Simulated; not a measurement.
Polarisabilities and homonuclear dispersion coefficients (atomic units). Method: scalar-relativistic Kohn-Sham, LDA (Slater exchange, VWN5 correlation), spin-unpolarised, spherical densities, finite nucleus; Fermi nuclear charge, rms radius of each element as measured or else 0.836 A^(1/3) + 0.57 fm; computed with a radial shooting solver on a logarithmic mesh with Libxc functionals. Response by self-consistent Sternheimer equations with the Hartree and adiabatic LDA kernel, the relativistic mass of each level held fixed and spin-orbit coupling left out. "Uncoupled" leaves out the induced potential. Quadrupole and octupole values are given only where no p, d or f shell is open.

| species | configuration | alpha1 (bohr^3) | alpha1, uncoupled | alpha2 (bohr^5) | alpha3 (bohr^7) | C6 | C8 | recommended alpha1 |
|---|---|---|---|---|---|---|---|---|
| F | [He] 2s2 2p5 | 4.205 | 4.894 | - | - | 11.37 | - | 3.74 +/- 0.08 |
| F+ | [He] 2s2 2p4 | 1.887 | 2.348 | - | - | 3.563 | - | - |
| F2+ | [He] 2s2 2p3 | 1.175 | 1.607 | - | - | 1.550 | - | - |
| F3+ | [He] 2s2 2p2 | 0.8848 | 1.353 | - | - | 0.8127 | - | - |
| F4+ | [He] 2s2 2p1 | 0.7622 | 1.303 | - | - | 0.4973 | - | - |
| F5+ | [He] 2s2 | 0.7387 | 1.381 | 0.2106 | 0.2208 | 0.3651 | 0.8896 | - |
| F6+ | [He] 2s1 | 0.5310 | 0.7043 | 0.08374 | 0.07681 | 0.1355 | 0.2008 | - |

Recommended values: Schwerdtfeger and Nagle, table of static dipole polarisabilities (2023 update), measured or computed.

Beside tabulated values, note that spin-unpolarised runs miss the spin-polarisation part of the exchange energy of open shells.

Timing: 7 timed runs behind this took 0.18 to 0.31 s of wall time each (median 0.29 s), on one thread (processor not recorded).
